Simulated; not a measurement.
Reactions of C3H8O2, SMILES `OCCCO`.

Gas-phase electronic energies from the program, PBE0-D4/def2-TZVP geometries. CCSD(T)/CBS is the MP2 limit (def2-TZVPP, def2-QZVPP) plus CCSD(T) − MP2 in def2-TZVPP, frozen cores. This one scheme is used for every species. DFT in def2-TZVPP. Elements past krypton have def2 core potentials. For Sn outer-core shells are correlated without core-valence functions, which leaves a few kJ/mol of doubt a bond. One conformer a species, not always the lowest. Close contacts that the SMILES don't draw, and that count in the energies: O···B 1.68 Å in `BCO`.

```json
{"reaction": "`OCCCO` + `C#N` → `N#CCCO` + CH₃OH", "HF/CBS(def2) (kJ/mol)": "-32", "MP2/CBS(def2) (kJ/mol)": "-21", "ωB97M-V (kJ/mol)": "-22", "r2SCAN-D4 (kJ/mol)": "-27"}
{"reaction": "`OCCCO` + `BCO` → `BCOCO` + `CCO`", "HF/CBS(def2) (kJ/mol)": "-41", "MP2/CBS(def2) (kJ/mol)": "5", "ωB97M-V (kJ/mol)": "-3", "r2SCAN-D4 (kJ/mol)": "-5"}
{"reaction": "`OCCCO` + `[SiH3]CS` → `OCSC[SiH3]` + `CCO`", "HF/CBS(def2) (kJ/mol)": "2", "MP2/CBS(def2) (kJ/mol)": "-12", "ωB97M-V (kJ/mol)": "-8", "r2SCAN-D4 (kJ/mol)": "-14"}
{"reaction": "`OCCCO` + `C[SiH2]O` → `C[SiH2]OCO` + `CCO`", "HF/CBS(def2) (kJ/mol)": "2", "MP2/CBS(def2) (kJ/mol)": "17", "ωB97M-V (kJ/mol)": "9", "r2SCAN-D4 (kJ/mol)": "6"}
{"reaction": "`OCCCO` + `[OH][SnH3]` → `OC[O][SnH3]` + `CCO`", "HF/CBS(def2) (kJ/mol)": "9", "MP2/CBS(def2) (kJ/mol)": "23", "ωB97M-V (kJ/mol)": "18", "r2SCAN-D4 (kJ/mol)": "13"}
```

Task: Give the CCSD(T)/CBS values in the same order. (An estimate is asked.)

Result: Computed: -19, -1, -8, 14, 20 kJ/mol.

Largest T1 diagnostic: 0.014, for `C#N`.

Wall times of runs on species here (3 to 13 atoms): PBE0-D4/def2-TZVPP single point (13 runs), 0.3 to 3.3 s each; wB97M-V/def2-TZVPP single point (13 runs), 0.95 to 13 s each; PBE0-D4/def2-TZVP relaxation (13 runs), 1.3 to 27 s each; PBE0-D4/def2-TZVP vibrational analysis (10 runs), 3.6 s to 2.9 min each. They ran on 2 to 4 threads of various Arm Neoverse and Intel Xeon processors (where recorded). Some hosts were shared with other jobs. The program was a development build.
